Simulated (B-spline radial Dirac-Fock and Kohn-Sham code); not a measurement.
**Successive ionisation energies of mendelevium: Dirac-Fock against NIST**

Calculated with a radial finite-basis atomic code, using Dirac-Fock (average of configuration) total-energy differences with a finite nucleus, the Breit interaction including its frequency dependence, and self-energy and vacuum-polarisation corrections. Each value is the difference of the configuration-average energies of two neighbouring ions in their tabulated ground configurations. No correlation. NIST's values refer to the lowest levels; many for high charge states are themselves semi-empirical or theoretical. Where a p, d or f shell is open in either ion the computed value averages over both j values and all terms, while the table refers to the lowest levels; that difference holds spin-orbit splitting (largest in heavy or highly charged ions), term energies where several electrons share open shells, and correlation, and it can reach 10 % or more.

```csv
ion,configuration,computed (eV),NIST (eV),kind,NIST − computed (eV)
Md⁵¹⁺,[Kr] 4d10 4f4,2814.4,2760 ± 140,theoretical,-54.35
Md⁵²⁺,[Kr] 4d10 4f3,2901.2,2860 ± 150,theoretical,-41.17
Md⁵³⁺,[Kr] 4d10 4f2,2989.0,2950 ± 150,theoretical,-39.00
Md⁵⁴⁺,[Kr] 4d10 4f1,3077.8,3050 ± 150,theoretical,-27.84
Md⁵⁵⁺,[Kr] 4d10,3549.5,3513 ± 5,theoretical,-36.53
Md⁵⁶⁺,[Kr] 4d9,3631.8,3592 ± 5,theoretical,-39.80
Md⁵⁷⁺,[Kr] 4d8,3714.7,3675 ± 6,theoretical,-39.71
Md⁵⁸⁺,[Kr] 4d7,3798.2,3762 ± 6,theoretical,-36.24
Md⁵⁹⁺,[Kr] 4d6,3882.4,3845 ± 7,theoretical,-37.39
Md⁶⁰⁺,[Kr] 4d5,3967.2,3926 ± 10,theoretical,-41.18
Md⁶¹⁺,[Kr] 4d4,4052.6,4109 ± 12,theoretical,+56.41
Md⁶²⁺,[Kr] 4d3,4138.6,4194 ± 15,theoretical,+55.36
Md⁶³⁺,[Kr] 4d2,4225.3,4286 ± 19,theoretical,+60.69
Md⁶⁴⁺,[Kr] 4d1,4312.6,4371 ± 24,theoretical,+58.39
```

Task: Where in this range is the largest relative jump, and why?

Result: From Md⁵⁴⁺ (3077.8 eV) to Md⁵⁵⁺ (3549.5 eV), a factor of 1.15. The configuration goes from [Kr] 4d10 4f1 to [Kr] 4d10, so the next electron comes out of a deeper subshell.
